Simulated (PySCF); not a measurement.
# Spinor energies of At⁷³⁺ (astatine, charge +73)

Start: [Ne] 3s2. Calculated with PySCF 2.14 in an uncontracted even-tempered set (17 s from 9.7 bohr⁻², ratio 2.6; 14 p from 13 bohr⁻², ratio 2.6; 6 d from 13 bohr⁻², ratio 2.8; 4 f from 170 bohr⁻², ratio 2.8): generalised Hartree-Fock with the X2C-1e Hamiltonian and a Gaussian nucleus; spin-orbit coupling (SO) screened by Boettger's factors.

```
spinor shell  electrons  ε, screened SO (eV)  weight of nominal j (screened SO)  rms radius, screened SO (bohr)
       1s1/2          2            -103166.0                              1.000                          0.0172
       2s1/2          2             -24135.1                              1.000                          0.0684
       2p1/2          2             -23512.5                              1.000                          0.0576
       2p3/2          4             -20834.7                              1.000                          0.0658
       3s1/2          2              -9842.4                              1.000                           0.164
```

```json
{"quantity": "E (hartree)", "screened SO": "-15847.66380"}
{"quantity": "M_J", "screened SO": "0"}
{"quantity": "⟨J²⟩", "screened SO": "0.000"}
{"quantity": "⟨L²⟩", "screened SO": "0.065"}
{"quantity": "⟨S²⟩", "screened SO": "0.065"}
```

Breit and QED terms are absent; they matter most for the inner s and p1/2 levels.

Densities and radii are taken from the X2C orbitals without a picture-change correction, which distorts them close to the nucleus.
